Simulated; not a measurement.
Values are calculated unless marked as measured or tabulated.
Ac2.25+, 86.75 electrons, occupied as [Rn] 7s(up 0.75, down 0) (fractional occupations, a model configuration).

Code: a radial shooting solver on a logarithmic mesh with Libxc functionals. Model: scalar-relativistic Kohn-Sham, PBE, spin-polarised, spherical densities, finite nucleus; Fermi nuclear charge, rms radius 5.6697 fm.

Energy parts (hartree):
total: -25690.7096
kinetic: 29789.7941
electron-nucleus: -64619.3969
Hartree: 9583.0873
exchange-correlation: -444.1940

Orbitals (lengths in bohr, moments of r in powers of bohr; r(max) is where P^2 peaks; r(90%) holds 90 % of the orbital's charge):
1s up: occ. 1; eigenvalue (hartree) -3932.387; r(max) 0.008618; r(90%) 0.0264; <1/r> 115.7
1s down: occ. 1; eigenvalue (hartree) -3932.387; r(max) 0.008618; r(90%) 0.0264; <1/r> 115.7
2s up: occ. 1; eigenvalue (hartree) -726.5259; r(max) 0.05080; r(90%) 0.0939; <1/r> 27.25
2s down: occ. 1; eigenvalue (hartree) -726.5258; r(max) 0.05080; r(90%) 0.0939; <1/r> 27.25
2p up: occ. 3; eigenvalue (hartree) -610.5839; r(max) 0.04303; r(90%) 0.0909; <1/r> 23.16
2p down: occ. 3; eigenvalue (hartree) -610.5838; r(max) 0.04303; r(90%) 0.0909; <1/r> 23.16
3s up: occ. 1; eigenvalue (hartree) -181.6297; r(max) 0.1435; r(90%) 0.228; <1/r> 10.07
3s down: occ. 1; eigenvalue (hartree) -181.6296; r(max) 0.1435; r(90%) 0.228; <1/r> 10.07
3p up: occ. 3; eigenvalue (hartree) -149.1398; r(max) 0.1455; r(90%) 0.238; <1/r> 8.909
3p down: occ. 3; eigenvalue (hartree) -149.1396; r(max) 0.1455; r(90%) 0.238; <1/r> 8.909
3d up: occ. 5; eigenvalue (hartree) -119.4113; r(max) 0.1188; r(90%) 0.223; <1/r> 8.297
3d down: occ. 5; eigenvalue (hartree) -119.4112; r(max) 0.1188; r(90%) 0.223; <1/r> 8.297
4s up: occ. 1; eigenvalue (hartree) -45.57324; r(max) 0.3204; r(90%) 0.483; <1/r> 4.380
4s down: occ. 1; eigenvalue (hartree) -45.57300; r(max) 0.3204; r(90%) 0.483; <1/r> 4.380
4p up: occ. 3; eigenvalue (hartree) -34.94025; r(max) 0.3409; r(90%) 0.524; <1/r> 3.884
4p down: occ. 3; eigenvalue (hartree) -34.93998; r(max) 0.3409; r(90%) 0.524; <1/r> 3.884
4d up: occ. 5; eigenvalue (hartree) -23.71888; r(max) 0.3445; r(90%) 0.559; <1/r> 3.507
4d down: occ. 5; eigenvalue (hartree) -23.71857; r(max) 0.3445; r(90%) 0.559; <1/r> 3.507
4f up: occ. 7; eigenvalue (hartree) -11.64672; r(max) 0.3020; r(90%) 0.590; <1/r> 3.154
4f down: occ. 7; eigenvalue (hartree) -11.64640; r(max) 0.3020; r(90%) 0.590; <1/r> 3.154
5s up: occ. 1; eigenvalue (hartree) -10.23576; r(max) 0.6741; r(90%) 1.01; <1/r> 1.942
5s down: occ. 1; eigenvalue (hartree) -10.23523; r(max) 0.6741; r(90%) 1.01; <1/r> 1.942
5p up: occ. 3; eigenvalue (hartree) -7.02697; r(max) 0.7485; r(90%) 1.15; <1/r> 1.679
5p down: occ. 3; eigenvalue (hartree) -7.02628; r(max) 0.7485; r(90%) 1.15; <1/r> 1.679
5d up: occ. 5; eigenvalue (hartree) -3.53456; r(max) 0.8567; r(90%) 1.40; <1/r> 1.372
5d down: occ. 5; eigenvalue (hartree) -3.53341; r(max) 0.8566; r(90%) 1.40; <1/r> 1.372
6s up: occ. 1; eigenvalue (hartree) -2.07235; r(max) 1.461; r(90%) 2.26; <1/r> 0.8214
6s down: occ. 1; eigenvalue (hartree) -2.06944; r(max) 1.461; r(90%) 2.26; <1/r> 0.8223
6p up: occ. 3; eigenvalue (hartree) -1.31213; r(max) 1.741; r(90%) 2.79; <1/r> 0.6617
6p down: occ. 3; eigenvalue (hartree) -1.30625; r(max) 1.739; r(90%) 2.77; <1/r> 0.6645
7s up: occ. 0.75; eigenvalue (hartree) -0.59987; r(max) 3.367; r(90%) 5.15; <1/r> 0.3475
7s down: occ. 0; eigenvalue (hartree) -0.57557; r(max) 3.351; r(90%) 5.05; <1/r> 0.3527

The highest occupied level is 7s up at -16.323 eV. The density falls to 0.001 e/bohr^3 at r = 4.34 bohr. Summed over all electrons, <r^2> = 63.58 bohr^2, which gives a Langevin (diamagnetic) susceptibility term of -50.4 x 10^-6 cm^3/mol. Spin moment in Bohr magnetons: 0.75. The spin density at the nucleus is 132.6 e/bohr^3 (1s 0.4, 2s 0.1, 3s 0.0, 4s 0.0, 5s -0.1, 6s -2.0, 7s 134.0).

Run time: the calculation behind this needed 0.41 s of wall time on one thread (processor not recorded).
